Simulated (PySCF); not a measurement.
Magnetic shielding above rings: a mixed set.

Definitions: NICS(0) = −σiso at the ring centroid; NICS(1) = −σiso and NICS(1)zz = −σzz at ±1 Å along the ring normal z. Level: GIAO PBE0/pcSseg-1 (PySCF, non-relativistic, gas phase) on the GFN2-xTB geometries, one conformer each. Atom numbers follow the mapped SMILES.

Question: Order these rings by mean NICS(1)zz, lowest (most negative) first (ppm).
A. ring C6–C7–C8–C9–C10–C11 in `[CH2:1]=[CH:2][C@@H:3]1[CH2:4][CH2:5][c:6]2[cH:7][cH:8][cH:9][cH:10][c:11]21`
B. ring Si3–C4–S5–Si6 in `[N:1]#[C:2][Si@@H:3]1[CH2:4][S:5][Si@@:6]1([NH2:7])[C:8]#[N:9]`
C. ring C4–C5–C6 in `[O:1]=[P@@:2]([OH:3])([CH:4]1[CH2:5][CH2:6]1)[C:7]([F:8])([F:9])[F:10]`
D. ring C4–C5–C6 in `[CH:1]#[C:2][P-:3][CH:4]1[CH2:5][CH2:6]1` (charge -1)
E. ring C4–C5–C6–C7–C9 in `[O:1]=[C:2]([OH:3])[C@@H:4]1[CH:5]=[CH:6][C@H:7]([Cl:8])[C@H:9]1[SiH3:10]`
F. ring C4–C5–C6–C7–C8–C9 in `[Cl:1][CH:2]([Cl:3])[C@@H:4]1[CH:5]=[CH:6][CH:7]=[CH:8][CH+:9]1` (charge +1)
G. ring C3–C4–P5–C6–P9–C10 in `[CH3:1][S:2][c:3]1[cH:4][p:5][c:6]([C:7]#[N:8])[p:9][cH:10]1`

Answer: A (-27.9), C (-25.0), D (-24.0), G (-19.9), F (-12.8), E (-2.4), B (4.7).

```csv
SMILES,ring,NICS(0),NICS(1),NICS(1)zz,HOMA,rms pucker (Å),ring atoms with four or more neighbours
C=C[C@@H]1CCc2ccccc21,6-membered carbocycle; formal bonds all aromatic,-8.4,-11.3,-27.9,0.99,0.00,0
O=[P@@](O)(C1CC1)C(F)(F)F,3-membered carbocycle; formal bonds all single,-44.5,-9.0,-25.0,–,0.00,3
C#C[P-]C1CC1,3-membered carbocycle; formal bonds all single,-44.9,-9.0,-24.0,–,0.00,3
CSc1cpc(C#N)pc1,6-membered ring with 2 P; formal bonds all aromatic,-5.8,-8.9,-19.9,0.85,0.00,0
ClC(Cl)[C@@H]1C=CC=C[CH+]1,"6-membered carbocycle; formal bonds 2 double, 4 single",0.0,-5.9,-12.8,–,0.01,1
O=C(O)[C@@H]1C=C[C@H](Cl)[C@H]1[SiH3],"5-membered carbocycle; formal bonds 1 double, 4 single",-3.4,-3.6,-2.4,–,0.05,3
N#C[Si@@H]1CS[Si@@]1(N)C#N,4-membered ring with S and 2 Si; formal bonds all single,-3.0,-2.0,4.7,–,0.00,3
```

NICS(0) gives another order. The isotropic NICS(1) ties some rings at the printed digit and otherwise keeps the order. HOMA uses Krygowski's 1993 parameters; it is left out where a ring has a four-coordinate atom, a triple bond, no multiple bond or a kind of bond without parameters. NICS(1) and NICS(1)zz are means over the two faces.

Run times: 7 timed runs behind this (PBE0/pcSseg-1 NMR shielding; inputs of 12 to 23 atoms) took 15 s to 1.7 min of wall time each (median 36 s), on one thread of various AMD EPYC and Arm Neoverse processors (where recorded). Some hosts were shared with other jobs.
